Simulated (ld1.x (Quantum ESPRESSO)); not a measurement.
**u(r) = r·R(r): atom against pseudo-atom (Fr)**

Columns: radius, all-electron u(r) and pseudo u(r) of the 6d shell (level -1.01 eV) of francium in the configuration [Xe] 4f14 5d10 6s2 6p6 6d0 7s0 7p1; PBE, scalar-relativistic, TM scheme, ld1.x (Quantum ESPRESSO) 7.5.

| r (bohr) | all-electron | pseudo |
| --- | --- | --- |
| 0.210 | -0.0473 | -0.0006 |
| 0.420 | -0.0304 | -0.0049 |
| 0.630 | 0.1112 | -0.0160 |
| 0.840 | 0.1450 | -0.0357 |
| 1.050 | 0.0940 | -0.0647 |
| 1.260 | 0.0099 | -0.1019 |
| 1.470 | -0.0776 | -0.1450 |
| 1.680 | -0.1560 | -0.1907 |
| 1.890 | -0.2213 | -0.2358 |
| 2.100 | -0.2733 | -0.2772 |
| 2.310 | -0.3133 | -0.3127 |
| 2.520 | -0.3430 | -0.3413 |
| 2.730 | -0.3643 | -0.3629 |
| 2.940 | -0.3788 | -0.3781 |
| 3.150 | -0.3882 | -0.3879 |
| 3.360 | -0.3937 | -0.3936 |
| 3.570 | -0.3961 | -0.3961 |
| 3.780 | -0.3963 | -0.3963 |
| 3.990 | -0.3947 | -0.3947 |
| 4.200 | -0.3917 | -0.3917 |
| 4.410 | -0.3876 | -0.3876 |
| 4.620 | -0.3825 | -0.3825 |
| 4.830 | -0.3769 | -0.3769 |
| 5.040 | -0.3712 | -0.3712 |
| 5.250 | -0.3660 | -0.3660 |
| 5.460 | -0.3614 | -0.3614 |

Question: How many radial nodes do the two functions have?

Answer: The all-electron 6d function has n − l − 1 = 3 (the table is too coarse to show those close to the nucleus); the pseudo-wave has 0, since the states of the same l below it are removed with the core.

Question: Is the pseudo-wave norm-conserving?

Answer: Yes: the TM scheme keeps the norm inside the radius equal to the all-electron one, which fixes the energy derivative of the logarithmic derivative at the level.

Timing: the run behind this needed 2.1 s of wall time on one thread (processor not recorded).
